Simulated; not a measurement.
The cluster BC4, relaxed as a doublet with UKS r2SCAN-D4/def2-SVP, starting from the GFN1-xTB geometry. Force threshold 0.02 eV/Å.

Another isomer (doublet) lies 0.54 eV lower at PBE0-D4/def2-TZVP; other spin states weren't run for this one.

Start:

```xyz
5

B    -0.002   -0.005    0.002
C     1.671    0.451    2.004
C     0.895    0.239    1.076
C    -0.896   -0.243   -1.074
C    -1.668   -0.443   -2.008
```

```json
{"step": "1", "energy (eV)": "-4808.0937", "largest force component (eV/Å)": "1.640", "SCF passes": "114"}
{"step": "2", "energy (eV)": "-4808.1517", "largest force component (eV/Å)": "0.103", "SCF passes": "180"}
{"step": "3", "energy (eV)": "-4808.1520", "largest force component (eV/Å)": "0.066", "SCF passes": "181"}
{"step": "4", "energy (eV)": "-4808.1525", "largest force component (eV/Å)": "0.131", "SCF passes": "166"}
{"step": "5", "energy (eV)": "-4808.1559", "largest force component (eV/Å)": "0.230", "SCF passes": "105"}
{"step": "6", "energy (eV)": "-4808.1656", "largest force component (eV/Å)": "0.195", "SCF passes": "97"}
{"step": "7 (rejected)", "energy (eV)": "-4808.1579", "largest force component (eV/Å)": "0.704", "SCF passes": "102"}
{"step": "8", "energy (eV)": "-4808.1767", "largest force component (eV/Å)": "0.157", "SCF passes": "86"}
{"step": "9", "energy (eV)": "-4808.1840", "largest force component (eV/Å)": "0.473", "SCF passes": "84"}
{"step": "10", "energy (eV)": "-4808.1896", "largest force component (eV/Å)": "0.182", "SCF passes": "77"}
{"step": "11", "energy (eV)": "-4808.1934", "largest force component (eV/Å)": "0.099", "SCF passes": "73"}
{"step": "12 (rejected)", "energy (eV)": "-4808.1882", "largest force component (eV/Å)": "0.148", "SCF passes": "70"}
{"step": "13", "energy (eV)": "-4808.1945", "largest force component (eV/Å)": "0.019", "SCF passes": "69"}
```

Force components are those of the run's own axes.

End:

```xyz
5

B    -0.0251   -0.0705    0.0367
C     1.7244    0.5861    1.9421
C     0.8608    0.1386    1.1300
C    -0.9332   -0.3416   -1.0244
C    -1.6268   -0.3126   -2.0844
```

By distances, no bond broke or formed. The bond that changes most is C4–C5, from 1.23 to 1.27 Å (atoms count from 1).

No frequencies were taken in this run, so the end may be a saddle point.

Hardware: 4 threads of Intel Xeon Platinum 8259CL on a shared host. Wall time 39 s.
